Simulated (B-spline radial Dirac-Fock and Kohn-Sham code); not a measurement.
**How core holes in Np⁺ decay**

System: the Np⁺ ion, configuration [Rn] 5f2 6d3 7s1 (not the ground configuration).

Level of theory: one-electron (LDA, Dirac) transition rates at Dirac-Fock energies; a radial finite-basis atomic code.

Partial widths are in eV. Coster-Kronig decay leaves a hole in the same principal shell; its rates are the weakest part of the model, often 1.5 to 2.5 times too large and more for N holes. Holes without an open Auger channel, or with an unreliable SCF state, are not listed.

```
hole  radiative  Auger  Coster-Kronig  total  fluorescence yield  lifetime (fs)
   K       94.9   2.09              0   97.0               0.978        0.00679
  L1       2.60   2.26           11.6   16.4               0.158         0.0401
  L2       4.48   3.12           1.18   8.78               0.510         0.0750
  L3       3.77   4.65              0   8.42               0.448         0.0782
  M1      0.124   1.67           17.8   19.6             0.00632         0.0336
  M2      0.135   1.77           13.0   14.9             0.00903         0.0441
  M3      0.151   2.49           8.31   11.0              0.0138         0.0601
  M4      0.192   3.39          0.275   3.85              0.0497          0.171
  M5      0.177   3.63              0   3.80              0.0466          0.173
  N1    0.00730  0.451           14.3   14.7            0.000496         0.0448
  N2    0.00909  0.488           12.4   12.9            0.000704         0.0510
  N3    0.00652  0.552           8.34   8.90                   ?              ?
  N4    0.00427  0.674           5.82   6.50            0.000657          0.101
  N5    0.00327  0.770           5.42   6.19            0.000528          0.106
  N6   0.000142  0.221              0  0.221            0.000641           2.98
  N7   0.000128  0.277              0  0.277            0.000463           2.37
```

Question: What are the fluorescence yield and the lifetime of the N3 hole?

Answer: The yield is the radiative width over the total, 0.000732, and the lifetime is ħ/Γ = 0.0739 fs.

Values without a named source are computed, but for edge energies of neutral atoms, which are taken from tables.
